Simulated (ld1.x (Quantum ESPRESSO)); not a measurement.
**PBEsol PAW dataset for tantalum, scalar-relativistic all-electron reference.**

The input file (ld1.x (Quantum ESPRESSO) 7.5):

```
&input
   title='Ta', zed=73., rel=1, dft='PBESOL', iswitch=3,
   config='[Xe] 4f14 5d3 6s1.5 6p0',
   nld=4, rlderiv=2.85, eminld=-8.0, emaxld=5.0, deld=0.04
 /
 &inputp
   pseudotype=3, lpaw=.true., tm=.true., lloc=-1, rcloc=0.90,
   nlcc=.true., new_core_ps=.true., rcore=0.70,
   which_augfun='PSQ', rmatch_augfun=0.70,
   file_pseudopw='Ta.UPF', file_wfcaegen='ae.wfc', file_wfcncgen='nc.wfc', file_beta='beta', file_chi='chi', file_wfcusgen='us.wfc'
 /
8
5S  1  0   2.00   0.00  1.45  1.95  0.0
6S  2  0   1.50   0.00  1.45  1.95  0.0
5P  2  1   6.00   0.00  1.70  2.00  0.0
6P  3  1   0.00   0.00  1.70  2.00  0.0
5D  3  2   3.00   0.00  2.05  2.60  0.0
5D  3  2   0.00   3.15  2.05  2.60  0.0
4F  4  3  14.00   0.00  0.75  0.95  0.0
4F  4  3   0.00  -0.05  0.75  0.95  0.0
 &test
   configts(1)='4f14 5s2 5p6 5d3 6s1.5 6p0'
 /
```

Command:

```bash
ld1.x < Ta.in > Ta.out
```

Output (shortened: banner, matrices, multipoles, cross overlaps and the repeated all-electron block are left out):

```
Program LD1 v.7.5
     --------------------------- All-electron run ----------------------------

     Ta
     scalar relativistic calculation

     atomic number is 73.00
     dft =PBESOL   lsd =0 sic =0 latt =0  beta=0.20 tr2=1.0E-14
     Exchange-correlation= PBESOL
                           (   1   4  10   8   0   0   0)
     mesh =1273 r(mesh) = 100.43799 a.u. xmin = -7.00 dx = 0.01250
     1 Ry =  13.60569312 eV, c = 137.03599908

     n l     nl                  e(Ry)          e(Ha)          e(eV)
     1 0     1S 1( 2.00)     -4950.1615     -2475.0807    -67350.3782
     2 0     2S 1( 2.00)      -850.7182      -425.3591    -11574.6112
     2 1     2P 1( 6.00)      -745.5874      -372.7937    -10144.2339
     3 0     3S 1( 2.00)      -195.0638       -97.5319     -2653.9789
     3 1     3P 1( 6.00)      -163.8013       -81.9007     -2228.6307
     4 0     4S 1( 2.00)       -39.9488       -19.9744      -543.5307
     4 1     4P 1( 6.00)       -29.6936       -14.8468      -404.0016
     3 2     3D 1(10.00)      -127.3222       -63.6611     -1732.3067
     5 0     5S 1( 2.00)        -5.6217        -2.8109       -76.4872
     5 1     5P 1( 6.00)        -3.1519        -1.5760       -42.8839
     4 2     4D 1(10.00)       -16.5729        -8.2865      -225.4861
     4 3     4F 1(14.00)        -2.0716        -1.0358       -28.1857
     5 2     5D 1( 3.00)        -0.5107        -0.2553        -6.9479
     6 0     6S 1( 1.50)        -0.6232        -0.3116        -8.4796
     6 1     6P 1( 0.00)        -0.2846        -0.1423        -3.8718

     final scf error:  2.9E-15 reached in  31 iterations

     Etot =  -31199.566513 Ry,  -15599.783256 Ha, -424491.727540 eV

     Ekin =   34282.930394 Ry,   17141.465197 Ha,  466443.030301 eV
     Encl =  -77051.264960 Ry,  -38525.632480 Ha,-1048335.865778 eV
     Eh   =   12189.468549 Ry,    6094.734275 Ha,  165846.168415 eV
     Exc  =    -620.700497 Ry,    -310.350248 Ha,   -8445.060478 eV

     normalization and overlap integrals

     s(1S/1S) =  1.000000  <r> =   0.0187  <r2> =    0.0005  r(max) =   0.0116
     s(2S/2S) =  1.000000  <r> =   0.0790  <r2> =    0.0074  r(max) =   0.0670
     s(2P/2P) =  1.000000  <r> =   0.0706  <r2> =    0.0061  r(max) =   0.0549
     s(3S/3S) =  1.000000  <r> =   0.2049  <r2> =    0.0480  r(max) =   0.1891
     s(3P/3P) =  1.000000  <r> =   0.2049  <r2> =    0.0487  r(max) =   0.1868
     s(4S/4S) =  1.000000  <r> =   0.4588  <r2> =    0.2377  r(max) =   0.4315
     s(4P/4P) =  1.000000  <r> =   0.4878  <r2> =    0.2708  r(max) =   0.4480
     s(3D/3D) =  1.000000  <r> =   0.1857  <r2> =    0.0404  r(max) =   0.1510
     s(5S/5S) =  1.000000  <r> =   1.1000  <r2> =    1.3611  r(max) =   0.9847
     s(5P/5P) =  1.000000  <r> =   1.2941  <r2> =    1.9029  r(max) =   1.1298
     s(4D/4D) =  1.000000  <r> =   0.5232  <r2> =    0.3175  r(max) =   0.4593
     s(4F/4F) =  1.000000  <r> =   0.6395  <r2> =    0.5212  r(max) =   0.4424
     s(5D/5D) =  1.000000  <r> =   2.1702  <r2> =    5.7206  r(max) =   1.5833
     s(6S/6S) =  1.000000  <r> =   3.1633  <r2> =   11.3337  r(max) =   2.7102
     s(6P/6P) =  1.000000  <r> =   4.3440  <r2> =   21.6088  r(max) =   3.6130

     ------------------------ End of All-electron run ------------------------

     --------------------- Generating PAW atomic setup --------------------

      Generating local potential from pseudized AE potential:
      Matching radius rcloc =   0.9000

      Local pseudo, rcloc= 0.891 Estimated cut-off energy=    31.10 Ry

      Computing core charge for nlcc:

       r > 0.70 : true rho core
      Core charge pseudized with two Bessel functions
      Integrated core pseudo-charge :  25.89
      Wfc-us  5S rcutus= 1.934  Estimated cut-off energy=    15.12 Ry
      Wfc-us  6S rcutus= 1.934  Estimated cut-off energy=    30.78 Ry
      Wfc-us  5P rcutus= 1.983  Estimated cut-off energy=    21.62 Ry
      Wfc-us  6P rcutus= 1.983  Estimated cut-off energy=    39.68 Ry
      Wfc-us  5D rcutus= 2.610  Estimated cut-off energy=    17.01 Ry
      Wfc-us  5D rcutus= 2.610  Estimated cut-off energy=    16.48 Ry
      Wfc-us  4F rcutus= 0.960  Estimated cut-off energy=   172.69 Ry
      Wfc-us  4F rcutus= 0.960  Estimated cut-off energy=   208.27 Ry

     Required augmentation: PSQ   radius:    0.700000

     Q pseudized with Bessel functions
     Expected ecutrho=    1241.9267 due to l1=  2   l2=  3

     Estimated PAW energy =-1219.044778 Ryd

     ------------------- End of pseudopotential generation -------------------

     Computing logarithmic derivative in   2.86713
     Computing logarithmic derivative in   2.86713
     Computing the partial wave expansion
     R is outside the sphere for l=    0 j= 0.00
     R is outside the sphere for l=    0 j= 0.00
     R is outside the sphere for l=    1 j= 0.00
     R is outside the sphere for l=    1 j= 0.00
     R is outside the sphere for l=    2 j= 0.00
     R is outside the sphere for l=    2 j= 0.00
     R is outside the sphere for l=    3 j= 0.00
     R is outside the sphere for l=    3 j= 0.00

     ---------------------- Testing the pseudopotential ----------------------

     Ta
     scalar relativistic calculation

     atomic number is 73.00   valence charge is 27.00
     dft = SLA  PW   PSX  PSC   lsd =0 sic =0 latt =0  beta=0.20 tr2=1.0E-14
     mesh =1273 r(mesh) = 100.43799 xmin = -7.00 dx = 0.01250

     n l     nl             e AE (Ry)        e PS (Ry)    De AE-PS (Ry)
     4 3     4F   1(14.00)       -2.07161       -2.07158       -0.00004
     1 0     5S   1( 2.00)       -5.62171       -5.62168       -0.00003
     2 1     5P   1( 6.00)       -3.15191       -3.15189       -0.00002
     3 2     5D   1( 3.00)       -0.51066       -0.51066       -0.00001
     2 0     6S   1( 1.50)       -0.62324       -0.62323       -0.00000
     3 1     6P   1( 0.00)       -0.28457       -0.28457       -0.00000

     eps = 2.7E-15  iter =  6

     Etot =  -31199.566513 Ry,  -15599.783256 Ha, -424491.727540 eV
     Etotps = -1219.044886 Ry,    -609.522443 Ha,  -16585.950623 eV

     Ekin =    1178.980275 Ry,     589.490138 Ha,   16040.843820 eV
     Encl =   -2408.499556 Ry,   -1204.249778 Ha,  -32769.305843 eV
     Ehrt =     631.175095 Ry,     315.587547 Ha,    8587.574645 eV
     Ecxc =    -620.700700 Ry,    -310.350350 Ha,   -8445.063246 eV
     (Ecc =    -112.571138 Ry,     -56.285569 Ha,   -1531.608352 eV)

     ---------------------- End of pseudopotential test ----------------------
```

The ghost test of this file was not conclusive. Its overlap operator is not positive definite in a basis up to 400 Ry (lowest eigenvalue s -0.06, p -0.33), so the file is unfit for use: the generalised eigenproblem breaks down once the basis is large enough, and its test numbers describe a broken file.

Generation and configuration tests took about 3.7 s on one core of a shared server CPU.

Transferability test of the new file with ld1.x, input:

```
&input
   title='Ta', zed=73., rel=1, dft='PBESOL', iswitch=2,
   config='[Xe] 4f14 5d3 6s1.5 6p0'
 /
 &test
   file_pseudo='Ta.UPF', nconf=8,
   configts(1)='4f14 5s2 5p6 5d3 6s1.5 6p0',
   configts(2)='4f14 5s2 5p6 5d3 6s2 6p0',
   configts(3)='4f14 5s2 5p6 5d3 6s1 6p0',
   configts(4)='4f14 5s2 5p6 5d3 6s0 6p0',
   configts(5)='4f13 5s2 5p6 5d4 6s2 6p0',
   configts(6)='4f14 5s2 5p6 5d3 6s0 6p1',
   configts(7)='4f14 5s2 5p6 5d1 6s0 6p0',
   configts(8)='4f14 5s2 5p6 5d2 6s0 6p0'
 /
```

```bash
ld1.x < Ta.test.in > Ta.test.out
```

Pseudopotential blocks of its output, shortened (energy terms left out):

```
     ---------------------- Testing the pseudopotential ----------------------

     n l     nl             e AE (Ry)        e PS (Ry)    De AE-PS (Ry)
     4 3     4F   1(14.00)       -2.07161       -2.07158       -0.00004
     1 0     5S   1( 2.00)       -5.62171       -5.62168       -0.00003
     2 1     5P   1( 6.00)       -3.15191       -3.15189       -0.00002
     3 2     5D   1( 3.00)       -0.51066       -0.51066       -0.00001
     2 0     6S   1( 1.50)       -0.62324       -0.62323       -0.00000
     3 1     6P   1( 0.00)       -0.28457       -0.28457       -0.00000

     eps = 2.6E-15  iter =  6

     Etot =  -31199.566513 Ry,  -15599.783256 Ha, -424491.727540 eV
     Etotps = -1219.044886 Ry,    -609.522443 Ha,  -16585.950623 eV

     ---------------------- End of pseudopotential test ----------------------

          ---------------------- Testing the pseudopotential ----------------------

     n l     nl             e AE (Ry)        e PS (Ry)    De AE-PS (Ry)
     4 3     4F   1(14.00)       -1.81773       -1.81877        0.00104
     1 0     5S   1( 2.00)       -5.36769       -5.36811        0.00042
     2 1     5P   1( 6.00)       -2.89703       -2.89731        0.00028
     3 2     5D   1( 3.00)       -0.26609       -0.26614        0.00005
     2 0     6S   1( 2.00)       -0.40207       -0.40206       -0.00001
     3 1     6P   1( 0.00)       -0.10022       -0.10016       -0.00007

     eps = 2.8E-15  iter = 17

     Etot =  -31199.822142 Ry,  -15599.911071 Ha, -424495.205551 eV
     Etotps = -1219.300611 Ry,    -609.650305 Ha,  -16589.429935 eV
     dEtot_ae =      -0.255629 Ry
     dEtot_ps =      -0.255725 Ry,   Delta E=       0.000096 Ry

     ---------------------- End of pseudopotential test ----------------------

          ---------------------- Testing the pseudopotential ----------------------

     n l     nl             e AE (Ry)        e PS (Ry)    De AE-PS (Ry)
     4 3     4F   1(14.00)       -2.34870       -2.34800       -0.00070
     1 0     5S   1( 2.00)       -5.89872       -5.89834       -0.00037
     2 1     5P   1( 6.00)       -3.42933       -3.42905       -0.00028
     3 2     5D   1( 3.00)       -0.77413       -0.77403       -0.00010
     2 0     6S   1( 1.00)       -0.85692       -0.85688       -0.00003
     3 1     6P   1( 0.00)       -0.48399       -0.48386       -0.00013

     eps = 6.2E-15  iter = 16

     Etot =  -31199.197040 Ry,  -15599.598520 Ha, -424486.700614 eV
     Etotps = -1218.675306 Ry,    -609.337653 Ha,  -16580.922236 eV
     dEtot_ae =       0.369472 Ry
     dEtot_ps =       0.369580 Ry,   Delta E=      -0.000107 Ry

     ---------------------- End of pseudopotential test ----------------------

          ---------------------- Testing the pseudopotential ----------------------

     n l     nl             e AE (Ry)        e PS (Ry)    De AE-PS (Ry)
     4 3     4F   1(14.00)       -2.96178       -2.96120       -0.00058
     1 0     5S   1( 2.00)       -6.51098       -6.51020       -0.00078
     2 1     5P   1( 6.00)       -4.04066       -4.03994       -0.00072
     3 2     5D   1( 3.00)       -1.34681       -1.34636       -0.00045
     2 0     6S   1( 0.00)       -1.35026       -1.34994       -0.00032
     3 1     6P   1( 0.00)       -0.91157       -0.90957       -0.00200

     eps = 4.8E-15  iter = 23

     Etot =  -31198.096293 Ry,  -15599.048146 Ha, -424471.724179 eV
     Etotps = -1217.574341 Ry,    -608.787171 Ha,  -16565.942840 eV
     dEtot_ae =       1.470220 Ry
     dEtot_ps =       1.470545 Ry,   Delta E=      -0.000325 Ry

     ---------------------- End of pseudopotential test ----------------------
```

The test run then stopped with an error in new_paw_hamiltonian: “negative rho”.
